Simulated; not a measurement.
The bohrium ion Bh+ inside a hard spherical wall (all orbitals vanish at R), configuration held at [Rn] 5f14 6d4 7s2 and not refilled when levels cross. Method: scalar-relativistic Kohn-Sham, PBEsol, spin-polarised, spherical densities, finite nucleus; open shells are filled with parallel spins first (spin-orbit coupling, left out, can overturn this in heavy ions); Fermi nuclear charge, rms radius 5.97 fm (estimated from 0.836 A^(1/3) + 0.57 fm); computed with a radial shooting solver on a logarithmic mesh with Libxc functionals. Eigenvalues in eV for spin up, with the zero of energy where the potential of the charges vanishes at infinity; a dash marks a level that is unbound or too diffuse for the functional's potential to be trusted. A positive occupied level is held by the wall or, in an anion where self-interaction has pushed it up, behind a barrier. The pressure on the wall is -dE/dV.

| R (bohr) | E (hartree) | kinetic (hartree) | e(6p) | e(5f) | e(7s) | e(6d) | e(7p, empty) | e(7d, empty) | pressure (GPa) |
|---|---|---|---|---|---|---|---|---|---|
| free | -41470.2775 | 52882.611 | -53.901 | -45.819 | -15.758 | -13.965 | -7.368 | - | 0 |
| 15 | -41470.2775 | 52882.611 | -53.901 | -45.819 | -15.758 | -13.965 | -7.368 | - | < 0.0001 |
| 8 | -41470.2770 | 52882.617 | -53.876 | -45.794 | -15.738 | -13.943 | -7.237 | -0.339 | 0.0295 |
| 6 | -41470.2630 | 52882.758 | -53.480 | -45.378 | -15.380 | -13.589 | -6.141 | 4.028 | 1.57 |
| 4 | -41469.8808 | 52885.096 | -49.354 | -40.814 | -10.000 | -9.451 | 4.429 | 25.979 | 96.7 |
| 3.5 | -41469.3498 | 52887.787 | -46.141 | -37.111 | -4.184 | -5.659 | 14.421 | 42.389 | 307 |
| 3 | -41467.9928 | 52894.203 | -40.430 | -30.478 | 8.553 | 1.900 | 34.649 | 72.072 | 1120 |
| 2.5 | -41464.0685 | 52911.770 | -28.506 | -17.332 | 39.362 | 18.829 | 79.109 | 131.01 | 4960 |

Cost: 8 timed runs behind this needed 0.44 to 0.49 s of wall time each (median 0.46 s), on one thread (processor not recorded).
